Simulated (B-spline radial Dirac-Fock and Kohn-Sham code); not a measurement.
Method: Dirac-Fock orbitals of the configuration average with a finite nucleus. Computed with an atomic code on a B-spline grid.

**Question.** This computed X-ray form factor belongs to an atom or ion in its tabulated ground configuration. Which?

```
sin θ/λ (Å⁻¹)      f₀
          0.1  44.796
         0.15  44.542
          0.3  43.212
          0.6  38.495
          1.4  23.209
          1.8  18.445
          3.5   9.693
            4   7.961
            6   4.758
```

**Answer.** Fr⁴²⁺, with 45 electrons in [Kr] 4d9. f₀ tends to the number of electrons as s goes to zero, which the first rows give only roughly, and the rate of fall reflects the nuclear charge, 87.

**Question.** This computed X-ray form factor belongs to an atom or ion in its tabulated ground configuration. Which?

```csv
sin θ/λ (Å⁻¹),f₀
0.3,20.455
0.45,19.802
0.5,19.536
0.6,18.940
0.9,16.774
1.6,11.338
2,8.982
2.5,7.066
5,3.543
```

**Answer.** Pr³⁸⁺, with 21 electrons in [Ar] 3d3. f₀ tends to the number of electrons as s goes to zero, which the first rows give only roughly, and the rate of fall reflects the nuclear charge, 59.
